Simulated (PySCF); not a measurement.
Bonds: B1-Sb2, B1-Cl15, B1-Cl16, B1-Cl17, Sb2-C3, Sb2-C4, Sb2-C5. C3 carries H6, H7, H8; C4 carries H9, H10, H11; C5 carries H12, H13, H14.

Geometry: PBE0-D3(BJ)/def2-SVP; GIAO shifts from PySCF 2.14, gas phase, scalar relativity only through the core potential, averaged over equivalent atoms.

At wB97X-D/pcSseg-1 (def2-TZVP on Sb) (235 basis functions, 69 s wall time on 1 thread of an Arm Neoverse V1, shared host):
| atoms | δ (ppm) |
| --- | --- |
| B1 | 4.5 |
| C3/C4/C5 | -2.5 |
| H6/H7/H8/H9/H10/H11/H12/H13/H14 | 0.81 |
| Cl15/Cl16/Cl17 | 133.6 |

Scale: ¹¹B (σ = 101.61 ppm) vs BF3·OEt2; ¹³C (σ = 184.54 ppm) and ¹H (σ = 31.38 ppm) vs TMS; HCl for ³⁵Cl (σ = 939.37 ppm) (reference shieldings calculated alike).

Question: Estimate the result of repeating the calculation with PBE0/pcSseg-1 (def2-TZVP on Sb).

Answer: 
```json
{"atoms": "B1", "δ at PBE0/pcSseg-1 (def2-TZVP on Sb)": "6.2", "change": "+1.7"}
{"atoms": "C3/C4/C5", "δ at PBE0/pcSseg-1 (def2-TZVP on Sb)": "-1.6", "change": "+0.9"}
{"atoms": "H6/H7/H8/H9/H10/H11/H12/H13/H14", "δ at PBE0/pcSseg-1 (def2-TZVP on Sb)": "0.87", "change": "+0.06"}
{"atoms": "Cl15/Cl16/Cl17", "δ at PBE0/pcSseg-1 (def2-TZVP on Sb)": "149.6", "change": "+16.0"}
```

Scale: BF3·OEt2 for ¹¹B (σ = 100.73 ppm); ¹³C (σ = 184.41 ppm), ¹H (σ = 31.27 ppm) vs TMS; ³⁵Cl (σ = 943.27 ppm) vs HCl (reference shieldings calculated alike).

The largest change is at Cl15/Cl16/Cl17 (chlorine bonded to B). Cost: 235 basis functions, 66 s wall time on 1 thread of an Arm Neoverse V1, shared host.

Sb is described by an effective core potential, so it has no shielding of its own here; spin–orbit effects on the atoms bonded to it, which can be large, are absent, and the values of these neighbours are rough.
